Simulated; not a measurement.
mer-CrCl3(py)3 (C15H15Cl3CrN3). The state is a quartet with charge 0. Geometry PBE-D4/def2-SVP.

```xyz
37

C     0.5643   -0.9342    1.8385
C     1.3093   -0.8912    3.0225
C     2.1683    0.1936    3.2472
C     2.2365    1.2053    2.2791
C     1.4387    1.1051    1.1336
C    -2.5730    0.4313    1.3575
C    -3.7144    0.2368    2.1433
C    -4.5772   -0.8242    1.8355
C    -4.2659   -1.6486    0.7451
C    -3.1031   -1.3972    0.0095
C     2.2548   -0.4504   -1.8496
C     3.3969   -0.2515   -2.6334
C     3.3667    0.7221   -3.6415
C     2.1879    1.4570   -3.8308
C     1.0883    1.2082   -3.0028
Cl   -0.8597    2.2526   -0.6639
Cl   -0.1548   -2.3461   -0.8689
Cl   -1.8522   -0.1650   -2.7381
Cr   -0.5794   -0.0536   -0.8670
N     0.6217    0.0509    0.9148
N    -2.2732   -0.3756    0.3179
N     1.1288    0.2720   -2.0286
H    -0.0778   -1.7891    1.5765
H     1.2162   -1.7102    3.7503
H     2.7757    0.2498    4.1636
H     2.8938    2.0775    2.4060
H     1.4017    1.8970    0.3700
H    -1.8839    1.2734    1.5207
H    -3.9202    0.9212    2.9787
H    -5.4847   -1.0017    2.4329
H    -4.9166   -2.4860    0.4551
H    -2.8017   -2.0081   -0.8531
H     2.2022   -1.2305   -1.0756
H     4.2912   -0.8652   -2.4538
H     4.2479    0.9004   -4.2768
H     2.1090    2.2222   -4.6162
H     0.1379    1.7519   -3.0978
```

HSE06 is defined as in plane-wave codes, on full-range PBE exchange. Single mean-field runs in def2-TZVP are fitted with def2-universal-jkfit. At HF/STO-3G the charge 0 quartet is spin-contaminated (final ⟨S²⟩ up to 6.66, 3.75 for a pure state).

Q: Estimate the α-spin orbital energies around the gap (eV) with HF/STO-3G, PBE-D4/def2-TZVP, r2SCAN-D4/def2-TZVP, PBE0-D4/def2-TZVP, HSE06-D4/def2-TZVP.

A: 
```tsv
orbital	HF/STO-3G	PBE-D4/def2-TZVP	r2SCAN-D4/def2-TZVP	PBE0-D4/def2-TZVP	HSE06-D4/def2-TZVP
HOMO−5	-7.81	-6.05	-6.34	-7.34	-6.94
HOMO−4	-7.54	-5.96	-6.24	-7.22	-6.82
HOMO−3	-7.54	-5.39	-5.65	-6.83	-6.42
HOMO−2	-7.39	-4.91	-5.45	-6.76	-6.36
HOMO−1	-7.09	-4.85	-5.44	-6.69	-6.28
HOMO	-6.71	-4.59	-5.19	-6.49	-6.09
LUMO	5.48	-2.58	-2.52	-1.77	-2.14
LUMO+1	5.91	-2.37	-2.28	-1.51	-1.88
LUMO+2	5.97	-2.32	-2.23	-1.46	-1.84
LUMO+3	6.85	-2.28	-2.16	-1.28	-1.67
LUMO+4	7.35	-2.09	-1.94	-1.13	-1.51
LUMO+5	7.35	-2.04	-1.90	-0.94	-1.32
β HOMO	-6.79	-5.32	-5.56	-6.51	-6.11
β LUMO	6.34	-2.99	-2.81	-2.03	-2.40
```

Time and hardware: 5 timed runs behind this (inputs of 37 atoms) took 3.3 to 11 s of wall time each (median 11 s), on one NVIDIA H100 GPU, with 4 threads of AMD EPYC 7R13. Of these: r2SCAN-D4/def2-TZVP single point, 10 s; PBE0-D4/def2-TZVP single point, 11 s; PBE-D4/def2-TZVP single point, 11 s. Launch command: `dft run in.yaml --threads 4 --pin off --events-out ev --progress --plain --max-ram 46080MiB --backend cuda --devices 0, --max-vram 37GiB`. Each time covers all that its run computed. The hosts and some GPUs were shared with other jobs. The program was a development build.
